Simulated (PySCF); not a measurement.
## Spinor energies of Ac⁴⁴⁺ (actinium, charge +44)

Start: [Kr] 4d9; 4d3/2 filled at m_j = -3/2, -1/2, +1/2, +3/2; 4d5/2 filled at m_j = -3/2, -1/2, +1/2, +3/2, +5/2. Calculated with PySCF 2.14 in an uncontracted even-tempered set (16 s from 5.8 bohr⁻², ratio 2.8; 14 p from 7.5 bohr⁻², ratio 2.8; 9 d from 7.5 bohr⁻², ratio 2.8; 3 f from 33 bohr⁻², ratio 3): generalised Hartree-Fock with the X2C-1e Hamiltonian and a Gaussian nucleus; one run each with spin-orbit coupling (SO) switched off, then screened by Boettger's factors.

| spinor shell | electrons | ε, spin-free (eV) | ε, screened SO (eV) | weight of nominal j (screened SO) | rms radius, screened SO (bohr) |
| --- | --- | --- | --- | --- | --- |
| 1s1/2 | 2 | -109394.6 | -109330.9 | 1.000 | 0.0161 |
| 2s1/2 | 2 | -21990.7 | -21970.4 | 1.000 | 0.0651 |
| 2p1/2 | 2 | -18829.3 | -21212.6 | 1.000 | 0.0546 |
| 2p3/2 | 4 | -18829.3 | -17959.5 | 1.000 | 0.0638 |
| 3s1/2 | 2 | -7027.5 | -7020.8 | 1.000 | 0.165 |
| 3p1/2 | 2 | -6124.7 | -6680.9 | 1.000 | 0.157 |
| 3p3/2 | 4 | -6124.7 | -5915.5 | 1.000 | 0.174 |
| 3d3/2 | 4 | -5290.4 | -5383.4 | 1.000 | 0.151 |
| 3d5/2 | 6 | -5290.4 | -5224.0 | 1.000 | 0.156 |
| 4s1/2 | 2 | -3046.3 | -3044.0 | 1.000 | 0.341 |
| 4p1/2 | 2 | -2714.5 | -2891.6 | 1.000 | 0.339 |
| 4p3/2 | 4 | -2714.5 | -2646.4 | 1.000 | 0.373 |
| 4d3/2 | 4 | -2386.2 | -2414.6 | 0.998 | 0.356 |
| 4d5/2 | 5 | -2386.2 | -2365.6 | 0.999 | 0.365 |

```json
{"quantity": "E (hartree)", "spin-free": "-24438.37349", "screened SO": "-24505.93491"}
{"quantity": "M_J", "spin-free": "5/2", "screened SO": "5/2"}
{"quantity": "⟨J²⟩", "spin-free": "8.750", "screened SO": "8.750"}
{"quantity": "⟨L²⟩", "spin-free": "6.000", "screened SO": "6.198"}
{"quantity": "⟨S²⟩", "spin-free": "0.750", "screened SO": "0.949"}
```

Each row is a mean over spinors that exchange with the open shell spreads, by up to 17.988 eV (4p3/2).

Breit and QED terms are absent; they matter most for the inner s and p1/2 levels.

Densities and radii are taken from the X2C orbitals without a picture-change correction, which distorts them close to the nucleus.

Without spin-orbit coupling the j labels of p, d and f shells carry no meaning; the spin-free column gives the mean over the occupied spinors of each nl shell.
